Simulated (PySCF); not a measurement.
Trends in electronic spectra. Method used: TDDFT wB97X-D/def2-SVPD, vertical, gas phase, core orbitals frozen in the response (PySCF). Geometries: PBE0-D3(BJ)/def2-SVP; one conformer of each isolated species. Triplets are in the Tamm–Dancoff approximation. 'Strongest' means the level of largest summed f among the lowest 10 singlets; it needn't be the same kind of state in each. Atoms past krypton carry core potentials; spin–orbit coupling is left out.

Problem. Rank by computed lowest singlet excitation energy, lowest first.
A. `[SnH2]([Cl])[CH3]`
B. `F[C@H]1CC[Se]1`
C. `C[Se]/C=C\F`
D. `FC(F)=C(F)CN[SiH3]`

Solution. B (4.00 eV), C (4.81 eV), D (6.30 eV), A (6.49 eV).

```json
{"SMILES": "F[C@H]1CC[Se]1", "S1 (eV)": "4.00", "gap (eV)": "9.20", "f (strongest)": "0.05", "f (S1)": "0.000", "LUMO (eV)": "0.86", "S1 mainly": "H→L (94%)"}
{"SMILES": "C[Se]/C=C\\F", "S1 (eV)": "4.81", "gap (eV)": "9.50", "f (strongest)": "0.25", "f (S1)": "0.001", "LUMO (eV)": "1.69", "S1 mainly": "H→L (77%)"}
{"SMILES": "FC(F)=C(F)CN[SiH3]", "S1 (eV)": "6.30", "gap (eV)": "10.76", "f (strongest)": "0.21", "f (S1)": "0.018", "LUMO (eV)": "1.73", "S1 mainly": "H→L (74%)"}
{"SMILES": "[H][Sn]([H])([CH3])[Cl]", "S1 (eV)": "6.49", "gap (eV)": "11.12", "f (strongest)": "0.46", "f (S1)": "0.022", "LUMO (eV)": "0.93", "S1 mainly": "H→L (89%)"}
```

H and L stand for HOMO and LUMO.

- `F[C@H]1CC[Se]1`: Löwdin shares by element: HOMO selenium 74%, carbon 17% or more; LUMO selenium 63%, carbon 25% or more.
- `C[Se]/C=C\F`: Löwdin shares by element: HOMO selenium 54%, carbon 37%; LUMO selenium 64%, carbon 18% or more, hydrogen 6% or more.
- `FC(F)=C(F)CN[SiH3]`: Löwdin shares by element: HOMO nitrogen 39%, carbon 25% or more, silicon 8% (atoms not listed hold the other 28%); LUMO carbon 24% or more, silicon 23%, hydrogen 10% or more (atoms not listed hold the other 44%).
- `[H][Sn]([H])([CH3])[Cl]`: Löwdin shares by element: HOMO chlorine 57%, carbon 19%, tin 12%; LUMO tin 43%, chlorine 25%, hydrogen 22% or more.

Cost: 4 timed runs behind this (TDDFT wB97X-D/def2-SVPD; inputs of 8 to 14 atoms) needed 29 s to 5.1 min of wall time each, on one thread of Arm Neoverse N1 (where recorded). Some hosts were shared, so the times are rough.
